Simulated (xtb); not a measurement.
xtb input:

```bash
xtb mol.xyz --gfn 2 --sp --chrg 0 --uhf 2
```
mol.xyz:
```
3

K     -0.70539967    -0.28145487    -0.57490998
O      1.48097262     0.48588858     1.20201230
H      1.55481278     1.46053390     1.30719115
```

Task: Which total energy does the run end on?

Result: -4.58927 Eh (GFN2-xTB).
